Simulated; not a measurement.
Input:

Input:
```yaml
crystal:
  periodic: [false, false, false]
  atoms:
    - {symbol: Sc, position_ang: [0.19370234, -0.08781915, 0.21719699]}
    - {symbol: O, position_ang: [0.99094560, 0.34477745, -1.30275763]}
    - {symbol: O, position_ang: [-1.49941423, -0.11425217, 0.73261554]}
basis:
  gaussian:
    orbitals: def2-TZVP
hamiltonian:
  xc: {name: wB97X-V}
magnetization: {spin_polarized: true, initial_magnetization: 1}
relax: {f_tol: 0.003, max_steps: 100}
```

Task: Which total energy does the run end on?

Result: -911.03074 Eh (wB97X-V/def2-TZVP). The basis has 107 functions.

The spin state was set by rule; other spins were not relaxed.
